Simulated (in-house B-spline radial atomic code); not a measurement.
Response and correlation of Og XCI (Og90+)

Closed shell [Ar] 3d10. Computed with an all-electron radial atomic-structure program (B-spline basis): Dirac-Hartree-Fock, relativistic RPA (time-dependent Dirac-Hartree-Fock) for the response and second-order many-body perturbation theory for correlation, no-pair Dirac-Coulomb Hamiltonian, finite nucleus.

The configuration is carried over from the isoelectronic series.

Command:
```bash
python run_mb.py task.json out
```
Settings (nuclear radius in fm, box in bohr, cutoff in hartree):
```
basis_form          2
Z                   118
core_configuration  [Ar] 3d10
rms_radius          6.13519
mass_number         295
speed_of_light      137.036
box_radius          1.219
lmax                7
intervals           53
virtual_cutoff      348100.0
```

Cost of the run: 4.4 s on 1 thread of Intel(R) Xeon(R) Platinum 8259CL CPU @ 2.50GHz, on a shared host.

| multipole (bohr³, bohr⁵, bohr⁷) | uncoupled | coupled RPA |
| --- | --- | --- |
| dipole | 0.00021721 | 0.00021425 |
| quadrupole | 3.4449e-06 | 3.5022e-06 |
| octupole | 7.8549e-08 | ? |

**Question.** What is the coupled octupole polarisability?

**Answer.** 8.0087e-08 atomic units, +2 % against the uncoupled value.

**Question.** Which subshells carry the dipole polarisability?

**Answer.** 3d5/2 47.8 %, 3d3/2 29.2 %, 3p3/2 20.0 %.

**Question.** What does the dipole shielding factor come to?

**Answer.** The dipole shielding factor is 0.239, against the exact N/Z = 28/118 = 0.237 of the non-relativistic theorem.

Dipole polarisability at imaginary frequency:

| u (Eh) | α(iu) (bohr³) |
| --- | --- |
| 0 | 0.0002143 |
| 17.4 | 0.0002133 |
| 43.4 | 0.0002086 |
| 86.8 | 0.0001935 |
| 130 | 0.0001733 |
| 174 | 0.0001513 |
| 260 | 0.0001131 |
| 347 | 8.438e-05 |
| 434 | 6.425e-05 |
| 608 | 3.998e-05 |
| 868 | 2.276e-05 |
| 1300 | 1.141e-05 |
| 1740 | 6.78e-06 |
| 2600 | 3.237e-06 |
| 4340 | 1.226e-06 |
| 8680 | 3.194e-07 |

**Question.** What dispersion coefficients follow for two such ions (the dispersion part alone)?

**Answer.** C6 = (3/π)∫α(iu)²du = 9.583e-06 hartree·bohr⁶ and C8 = 8.101e-07 hartree·bohr⁸.

Lowest J = 1 odd-parity excitations:

```csv
energy (eV),oscillator strength,leading channel,weight
5061.2,0.311,3d3/2 → p1/2,1.0
5591.4,0.736,3p3/2 → s1/2,0.991
5828.8,0.162,3d5/2 → p3/2,0.991
6436.7,0.0277,3d3/2 → p3/2,1.0
6650.3,0.0309,3d5/2 → f5/2,0.979
6788.3,4.32,3d5/2 → f7/2,0.969
7313.4,3.84,3d3/2 → f5/2,0.991
7485.5,0.145,3p3/2 → d3/2,0.998
```

Second-order correlation energy by the highest angular momentum of the excited pair (hartree): s -0.07009, p -0.3475, d -0.5282, f -0.5736, g -0.1861, h -0.08034, i -0.03616, k -0.01824.

**Question.** What is the second-order correlation energy at the partial-wave limit?

**Answer.** The listed waves sum to -1.8402 hartree; extrapolating the increments as (l + 1/2)⁻⁴ gives -1.8775 hartree, -1.82 eV per electron.
